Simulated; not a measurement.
Consider the ligand exchange at a Zn–C bond: `O[CH2][ZnH]` + HBr → `[ZnH][Br]` + CH₃OH.

Gas-phase electronic energies from the program, PBE0-D4/def2-TZVP geometries. CBS: MP2 limit from def2 TZ/QZ plus the TZ coupled-cluster correction, frozen cores. This one scheme is used for every species. Functionals use def2-TZVPP. For Br outer-core shells are correlated without core-valence functions, which leaves a few kJ/mol of doubt a bond. Scalar relativity is left out up to krypton. One conformer a species, not always the lowest.

CCSD(T)/CBS gives -206.0 kJ/mol.

(1) Another level gave -186.1 kJ/mol. Which?
A. PBE0/def2-TZVPP
B. PBE-D4/def2-TZVPP
C. r2SCAN0/def2-TZVPP
D. HF/def2-TZVPP

Largest T1 diagnostic among the species: 0.014.

Results:

(1) B. PBE-D4 -186.1, PBE0 -203.2, HF/def2-TZVPP -246.3, r2SCAN0 -212.3 kJ/mol.

From BLYP to BHLYP (50 % exact exchange), in def2-TZVPP and without D4, ΔE moves by −30.5 kJ/mol. In def2-TZVPP, CCSD(T) changes the Hartree–Fock value by +47.0 kJ/mol (the triples alone add +5.6 kJ/mol) and MP2 by +45.9 kJ/mol.

Wall-clock times of runs on species here (2 to 7 atoms): PBE-D4/def2-TZVPP single point (4 runs), 0.55 to 2.6 s each; PBE0-D4/def2-TZVP vibrational analysis (3 runs), 3.5 to 85 s each. They ran on 2 threads of AMD EPYC 7R13 or Arm Neoverse V1 (where recorded). Some hosts were shared, so the times are rough. The program was a development build.
